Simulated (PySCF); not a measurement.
## `Brc1c[n-]nn1`, [C2HBrN3]-, charge -1

Molfile (atoms numbered from 1):
```
C2HBrN3
     RDKit          3D

  7  7  0  0  0  0  0  0  0  0999 V2000
    2.4517   -0.5353    0.4073 Br  0  0  0  0  0  0  0  0  0  0  0  0
    0.5849   -0.3439    0.0914 C   0  0  0  0  0  0  0  0  0  0  0  0
   -0.1426    0.8307   -0.0163 C   0  0  0  0  0  0  0  0  0  0  0  0
   -1.4054    0.4528   -0.2375 N   0  0  0  0  0  0  0  0  0  0  0  0
   -1.4262   -0.8695   -0.2606 N   0  0  0  0  0  0  0  0  0  0  0  0
   -0.2350   -1.3851   -0.0639 N   0  0  0  0  0  0  0  0  0  0  0  0
    0.1758    1.8552    0.0525 H   0  0  0  0  0  0  0  0  0  0  0  0
  1  2  1  0
  2  3  2  0
  3  4  1  0
  4  5  1  0
  5  6  2  0
  6  2  1  0
  3  7  1  0
M  CHG  1   4  -1
M  END
```

Computed with GIAO B3LYP/aug-pcSseg-1 magnetisability, rotational g tensor and spin-rotation constants, non-relativistic, gas phase in PySCF. Geometry: GFN2-xTB.

The calculation is non-relativistic, which matters for the atoms heavier than Zn. For an ion the centre-of-mass motion in the field is neglected.

Question: Give the nuclear spin-rotation constants along the inertial axes (H = +C I·J) beside the isotropic shieldings.

Answer: Rotational constants 10.3497, 1.3220, 1.1723 GHz. A star marks the isotopologue with that one atom substituted, in its own axes.
```csv
atom,isotope,Caa (kHz),Cbb (kHz),Ccc (kHz),mean (kHz),σ (ppm)
Br1,79Br,1.519,2.659,1.875,2.018,2305.3
N4,14N,2.578,0.365,0.086,1.010,-124.1
N5,14N,2.833,0.388,0.107,1.109,-170.0
N6,14N,2.798,0.316,0.093,1.069,-116.2
H7,1H,-0.884,0.177,-0.111,-0.273,24.6
C2,13C*,5.248,0.286,0.326,1.953,46.1
C3,13C*,3.114,0.645,0.228,1.329,48.3
```
For the geometry as given, no vibrational averaging.

Timing: the PySCF run behind this (7 atoms in its input) took 33 s of wall time on one thread of Arm Neoverse N1, with a peak memory of 0.76 GiB. The host was shared with other jobs.
